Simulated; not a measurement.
Results of a calculation; reference values are marked as such.
Q: These are the eigenvalues of the occupied orbitals of an atom or ion with whole-number occupations (hartree). Level of theory: scalar-relativistic Kohn-Sham, SCAN, spin-polarised, spherical densities, finite nucleus; meta-GGA in the generalised Kohn-Sham scheme; Fermi nuclear charge, rms radius of each element as measured or else 0.836 A^(1/3) + 0.57 fm (a radial shooting solver on a logarithmic mesh with Libxc functionals).

| orbital | eigenvalue |
|---|---|
| 1s up | -3832.051 |
| 1s down | -3832.048 |
| 2s up | -706.6606 |
| 2s down | -706.6590 |
| 2p up | -595.7460 |
| 2p down | -595.7435 |
| 3s up | -176.8939 |
| 3s down | -176.8919 |
| 3p up | -145.5860 |
| 3p down | -145.5836 |
| 3d up | -116.4170 |
| 3d down | -116.4144 |
| 4s up | -44.73004 |
| 4s down | -44.72738 |
| 4p up | -34.44275 |
| 4p down | -34.44035 |
| 4d up | -23.39126 |
| 4d down | -23.38792 |
| 4f up | -11.49294 |
| 4f down | -11.48825 |
| 5s up | -10.41266 |
| 5s down | -10.41118 |
| 5p down | -7.34586 |
| 5p up | -7.34452 |
| 5d up | -3.94828 |
| 5d down | -3.94017 |
| 6s up | -2.63559 |
| 6s down | -2.54714 |
| 6p up | -1.88800 |
| 6p down | -1.79887 |

Which element is it, and in what charge state? The configuration may be excited. Open shells, if any, are filled with parallel spins first.

A: Z = 88, radium, charge +4: Ra4+ in [Hg] 6p4. The list shows which subshells hold electrons but not how many an open one holds; the 1s level, -3832.1 hartree, gives Z - s = 87.5 by -(Z - s)^2/2, which with screening and relativity narrows Z to a few neighbours, and the depths of the outer levels then fix element, charge and occupations together.

The run behind this took 0.37 s of wall time on one thread (processor not recorded).
